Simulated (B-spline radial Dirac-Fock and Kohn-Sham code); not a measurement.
# Characteristic X-ray lines: Np⁶⁺

System: Np⁶⁺ in the configuration [Rn] 5f1.

The run's input, task.json:

```json
{"items": [{
  "Z": 93,
  "q": 6,
  "cfg": [[1, 0, 2], [2, 0, 2], [2, 1, 6], [3, 0, 2], [3, 1, 6], [3, 2, 10], [4, 0, 2], [4, 1, 6], [4, 2, 10], [4, 3, 14], [5, 0, 2], [5, 1, 6], [5, 2, 10], [5, 3, 1], [6, 0, 2], [6, 1, 6]],
  "A": 237,
  "rrms": 5.7436,
  "do": ["binding"]
}]}
```

Command: `python xray_run.py task.json out`

These are calculated numbers from a radial atomic solver; the model is Dirac-Fock (average of configuration) total-energy differences with a finite nucleus, the Breit interaction including its frequency dependence, and self-energy and vacuum-polarisation corrections. A line energy is the difference of two single-hole energies; the list is a selection of electric-dipole transitions between resolved j subshells. Correlation energy is missing from these numbers.

```
        line  energy (eV)  wavelength (Å)
        K-P3     118660.3         0.10449
        K-P2     118647.4         0.10450
        K-O3     118448.6         0.10467
        K-O2     118389.6         0.10473
 Kβ2' (K-N3)     117570.2         0.10546
Kβ2'' (K-N2)     117324.1         0.10568
  Kβ1 (K-M3)     114219.3         0.10855
  Kβ3 (K-M2)     113289.1         0.10944
  Kα1 (K-L3)     101053.0         0.12269
  Kα2 (K-L2)      97062.2         0.12774
       L1-P3      22430.6         0.55275
       L1-P2      22417.8         0.55306
```
